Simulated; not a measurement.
Species: CF₂ (charge 0, triplet). This is an excited triplet: at this geometry the singlet lies 2.05 eV lower at RI-MP2/CBS(aug-cc-pVTZ,aug-cc-pVQZ)+[CCSD(T)-MP2]/aug-cc-pVTZ. SMILES: F[C]F
Geometry: optimised at B3LYP-D3(BJ)/def2-TZVP.

Parts of the frozen-core correlation energy in cc-pVDZ (hartree). Frozen orbitals: 3; correlated occupied orbitals by spin: 10 and 8; virtual: 29 and 31.

```
term                            value
-------------------------  ----------
reference (HF)             -236.62136
MP2 opposite-spin            -0.32458
MP2 same-spin                -0.12832
CCSD correlation             -0.46539
(T)                          -0.00917
CCSDT minus CCSD(T)          -0.00076
T1 diagnostic                   0.018
largest doubles amplitude       0.026
<S^2> of the reference          2.007
```
